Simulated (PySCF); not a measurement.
Start geometry of [Mo(NMe)Cl5]2-, `C[N]=[Mo-2]([Cl])([Cl])([Cl])([Cl])[Cl]` [radical] from GFN2-xTB (Å):
```
atom  x, y, z in Å
Mo1    0.002   -0.001   -1.075
N2    -0.007    0.005    0.644
C3    -0.007    0.004    2.031
H4    -1.031    0.152    2.388
H5     0.377   -0.959    2.385
H6     0.635    0.816    2.389
Cl7    0.026   -0.007   -3.521
Cl8    2.464    0.008   -1.291
Cl9   -2.455   -0.013   -1.329
Cl10  -0.012    2.458   -1.321
Cl11   0.009   -2.462   -1.299
```

**Question.** What comes out of this run: PBE0-D3(BJ)/def2-SVP geometry optimisation, gas phase, def2 core potentials past Kr (PySCF 2.14.0)?

**Answer.** 
```
atom  x, y, z in Å
Mo1    0.112    0.162   -1.099
N2     0.343    0.345    0.589
C3     0.030   -0.035    1.899
H4    -1.067    0.060    2.038
H5     0.295   -1.105    2.027
H6     0.559    0.570    2.662
Cl7   -0.634   -0.531   -3.362
Cl8    2.417    0.204   -1.865
Cl9   -2.311    0.091   -0.510
Cl10  -0.077    2.511   -1.733
Cl11   0.332   -2.274   -0.645
```

The energy falls by 19.4 kJ/mol over 24 energy and gradient evaluations, the largest force component goes from 0.0210 to 4.3e-04 Eh/bohr, and the atoms move by 0.501 Å rms after alignment. The bond that changes most is Mo1–Cl8 (ends: molybdenum bonded to 5 Cl and N; chlorine bonded to Mo), which shortens by 0.042 Å. Bonds longer at the end by more than 0.005 Å: 7 of 10; shorter: 3. Among the angles that change most is Mo1–N2–C3, from 179.6° to 149.6°. Rotational constants go from 610.5, 610.4, 594.9 to 657.3, 616.3, 562.0 MHz. The orientation of the end geometry is arbitrary; only internal coordinates are fixed.

The run used 164 basis functions and 230 SCF cycles in all.

Stationary, but not proved a minimum. ⟨S²⟩ = 0.773 (exact for a doublet: 0.75). Whether so highly charged an anion holds all its electrons in the gas phase wasn't checked; a finite basis holds them in any case. The ion is multiply charged and computed without counter-ions or solvent. The geometry's basis has no diffuse functions, a weakness for an anion.

Neither the SCF state along the optimisation nor the shape of the open-shell metal species was proved the lowest: other solutions of the same spin, or a structure of lower symmetry, can lie below.

Cost: the PBE0-D3(BJ)/def2-SVP geometry optimisation behind this (11 atoms in its input) took 8.6 min of wall time on one thread (processor not recorded).
